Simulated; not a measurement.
Input (B2PLYP/def2-TZVPD):

Input:
```yaml
crystal:
  periodic: [false, false, false]
  atoms:
    - {symbol: F, position_ang: [0.31620451, 1.95607408, 0.26513767]}
    - {symbol: C, position_ang: [-0.10717338, 0.71087408, 0.09284833]}
    - {symbol: C, position_ang: [0.41813544, -0.49801329, -0.05962804]}
    - {symbol: F, position_ang: [1.57550827, -1.09698512, -0.12100724]}
    - {symbol: O, position_ang: [-0.74651601, -1.22183743, -0.17428597]}
    - {symbol: C, position_ang: [-1.46520109, 0.07388495, -0.01331537]}
    - {symbol: H, position_ang: [-2.07808377, 0.04200154, 0.88521221]}
    - {symbol: H, position_ang: [-2.04976905, 0.28042282, -0.90752785]}
basis:
  gaussian:
    orbitals: def2-TZVPD
hamiltonian:
  xc: {name: B2PLYP}
magnetization: {spin_polarized: true, initial_magnetization: 2}
correlation: {electrons: outside_noble_gas}
```

End of the output:

```
integrals: 0.71 GiB planned
1634 factors; integrals over basis functions are off by at most 1.2e-3 eV
mean field: 2.10 GiB planned
mean field evaluation 1: about -10597.5818 eV, gradient 3.5e1 eV
mean field evaluation 2: about -10597.6987 eV, gradient 3.5e1 eV
mean field evaluation 4: about -10602.4894 eV, gradient 8.8e0 eV
mean field evaluation 8: about -10602.8890 eV, gradient 1.1e0 eV
mean field evaluation 16: about -10603.0171 eV, gradient 2.2e-1 eV
mean field evaluation 32: about -10603.0233 eV, gradient 1.3e-3 eV
mean field evaluation 64: about -10603.1122 eV, gradient 1.2e0 eV
mean field -10604.21627465 eV, -389.6977602973 hartree, gradient 2.2e-6 eV, S^2 2.014265; 5 other end points of the search recorded, 0 dependent functions left out
6 core orbitals not correlated
reference -10604.21645574 eV, -389.6977669526 hartree; 18, 16 occupied and 225, 227 virtual orbitals, 1634 factors
second order -37.85967703 eV of doubles, -0.00000000 eV of singles
Total energy: -10614.43856854 eV, -390.0734226691 hartree
```

This state (charge 0, triplet) is run at the relaxed geometry of the species with charge 0 and multiplicity 1, and is a spin state other than that species' own.
